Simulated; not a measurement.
`CBCBO` + HCl → `OBCl` + `CBC`  (ligand exchange at a B–C bond)

Calculated with an electronic-structure code (gas phase, PBE0-D4/def2-TZVP geometries, no zero-point term in ΔE). CCSD(T)/CBS is the MP2 limit (def2-TZVPP, def2-QZVPP) plus CCSD(T) − MP2 in def2-TZVPP, frozen cores. This one scheme is used for every species. DFT in def2-TZVPP. One conformer a species, not always the lowest.

```
             level  ΔE (kJ/mol)  difference from CCSD(T)/CBS
            PBE-D4        -79.8                         -0.8
           PBE0-D4        -80.5                         -1.5
           ωB97X-V        -81.6                         -2.6
            B2PLYP        -85.2                         -6.2
               PBE        -82.5                         -3.5
              PBE0        -83.0                         -4.0
     HF/def2-TZVPP        -92.6                        -13.6
    MP2/def2-TZVPP        -81.5                         -2.5
SCS-MP2/def2-TZVPP        -82.4                         -3.4
   CCSD/def2-TZVPP        -79.2                         -0.2
CCSD(T)/def2-TZVPP        -78.5                          0.5
     HF/def2-QZVPP        -92.0                        -13.0
    MP2/def2-QZVPP        -81.5                         -2.5
SCS-MP2/def2-QZVPP        -82.5                         -3.5
      HF/CBS(def2)        -91.9                        -12.9
     MP2/CBS(def2)        -82.0                         -3.0
       CCSD(T)/CBS        -79.0                            0
```

Largest T1 diagnostic among the species: 0.012.

In def2-TZVPP, CCSD(T) changes the Hartree–Fock value by +14.1 kJ/mol (the triples alone add +0.7 kJ/mol) and MP2 changes it by +11.1 kJ/mol. The D4 term adds +3.9 kJ/mol with B3LYP and +2.5 kJ/mol with PBE0; it sums over pairs of atoms, weighted by their polarisabilities, and B3LYP, whose exchange is more repulsive, gets the larger term.

B3LYP here is the variant with VWN-RPA as its local correlation; programs differ in this.

CCSD(T)/CBS has its own doubt, a few kJ/mol and more with outer-core shells, so smaller differences from it don't rank the levels.

Wall times of runs on species here (2 to 13 atoms): PBE-D4/def2-TZVPP single point (4 runs), 0.25 to 2.7 s each on 2 to 4 threads; PBE0-D4/def2-TZVPP single point (4 runs), 0.2 to 3 s each on 2 to 4 threads; PBE0-D4/def2-TZVP relaxation (4 runs), 0.65 to 49 s each on 2 to 4 threads; CCSD(T)/def2-TZVPP single point (4 runs), 0.25 s to 3 min each on 2 to 4 threads; PBE0-D4/def2-TZVP vibrational analysis (3 runs), 1.5 to 88 s each on 2 threads; CCSD(T)/def2-QZVPP single point (2 runs), 0.95 s to 4.8 min each on 2 threads. The processor was Arm Neoverse V1 (where recorded). Some hosts were shared, so the times are rough. The program was a development build.
